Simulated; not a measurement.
```yaml
crystal:
  periodic: [false, false, false]
  atoms:
    - {symbol: B, position_ang: [0.250085, -1.146106, -0.039326]}
    - {symbol: B, position_ang: [1.129858, 0.309580, -0.072818]}
    - {symbol: C, position_ang: [0.275851, 1.430878, 0.009623]}
    - {symbol: C, position_ang: [-1.138016, -0.908235, 0.060446]}
    - {symbol: C, position_ang: [-0.517777, 0.313882, 0.042075]}
basis:
  gaussian: {orbitals: cc-pVDZ}
magnetization: {spin_polarized: true, initial_magnetization: 2}
hamiltonian: {xc: {name: SPW92}}
scf: {omitted_lower_state_checks: [starts]}
output: {forces: true}
```

```sh
$ dft run in.yaml --threads 2 --pin off --events-out ev --progress --plain --max-ram 4352MiB
```

Output, abridged:

```
Functional definition: SPW92
848 factors; their error is unknown
mean field evaluation 1: about -4401.8173 eV, gradient 3.6e1 eV
mean field evaluation 2: about -4347.2336 eV, gradient 9.9e1 eV
mean field evaluation 4: about -4408.1015 eV, gradient 1.5e1 eV
mean field evaluation 8: about -4409.7177 eV, gradient 2.3e0 eV
mean field evaluation 16: about -4409.7124 eV, gradient 2.7e-3 eV
mean field -4409.71241182 eV, -162.0539421239 hartree, gradient 6.5e-6 eV, S^2 2.004358; 0 other end points of the search recorded, 0 dependent functions left out
reference -4409.71243695 eV, -162.0539430473 hartree; 15, 13 occupied and 55, 57 virtual orbitals, 848 factors
Total energy: -4409.71243695 eV, -162.0539430473 hartree
Atom 0 at     0.250085    -1.146106    -0.039326 Å, force     3.507566     1.205889    -0.223680 eV/Å
Atom 1 at     1.129858     0.309580    -0.072818 Å, force     0.559889    -3.671344    -0.106878 eV/Å
Atom 2 at     0.275851     1.430878     0.009623 Å, force    -0.955759     4.111494     0.147078 eV/Å
Atom 3 at    -1.138016    -0.908235     0.060446 Å, force    -4.080891    -1.058328     0.262277 eV/Å
Atom 4 at    -0.517777     0.313882     0.042075 Å, force     0.969195    -0.587711    -0.078797 eV/Å
Dipole moment:     0.392803    -0.238158    -0.031933 e Å
Checks for a lower state left out: starts
```

Hardware: 2 threads of Arm Neoverse V1 on a shared host. Wall time 1.4 s.
